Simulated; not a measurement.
Reaction (redistribution): `C[CH2][GeH2][Cl]` + `[NH2][Ge][Cl]` → `[Cl][GeH2][Cl]` + `C[CH2][Ge][NH2]`

Isolated molecules relaxed with PBE0-D4/def2-TZVP; ΔE leaves out vibrations. CCSD(T)/CBS adds triple-zeta CCSD(T) − MP2 to the extrapolated MP2 energy (def2 sets, frozen cores). For Ge outer-core shells are correlated without core-valence functions, which leaves a few kJ/mol of doubt a bond. Scalar relativity is left out up to krypton. One conformer a species, not always the lowest.

```csv
species,CCSD(T)/CBS(def2) energy (Eh)
`C[CH2][GeH2][Cl]`,-2616.25437
`[NH2][Ge][Cl]`,-2591.85675
`[Cl][GeH2][Cl]`,-2996.94498
`C[CH2][Ge][NH2]`,-2211.13801
```

Problem. Work out ΔE.

Solution. ΔE = (-2996.94498) + (-2211.13801) − (-2616.25437) − (-2591.85675) = 0.02813 Eh = +73.9 kJ/mol.

Problem. What do rigid-rotor, harmonic-oscillator terms from PBE0-D4/def2-TZVP frequencies (298.15 K, 1 bar) make of the CCSD(T)/CBS value? (Best estimate.)

Solution. Computed: ΔZPE = -0.7 kJ/mol, ΔH = +73.3 kJ/mol, ΔS = 0 J/(mol·K), ΔG = +73.2 kJ/mol. Modes under 50 cm⁻¹ make the entropy rough.

Largest T1 diagnostic among the species: 0.013.

At CCSD(T), def2-SVP lies −6.7 kJ/mol from the extrapolated value and def2-TZVPP −3.9 kJ/mol. Leaving LDA and LC-ωPBE aside and taking each functional with its dispersion term where it has one, the values, not all of them listed here, spread over 4.8 kJ/mol, from PBE-QIDH to BLYP-D4.

Wall times of runs on species here (5 to 11 atoms): BLYP-D4/def2-TZVPP single point (4 runs), 0.7 to 1.9 s each; PBE0-D4/def2-TZVPP single point (4 runs), 1 to 2.9 s each; PBE0-D4/def2-TZVP relaxation (4 runs), 8 to 39 s each; PBE0-D4/def2-TZVP vibrational analysis (4 runs), 24 s to 2.3 min each. They ran on 2 to 4 threads of AMD EPYC 7R43 or Intel Xeon 6975P-C (where recorded). Some hosts were shared, so the times are rough. The program was a development build.
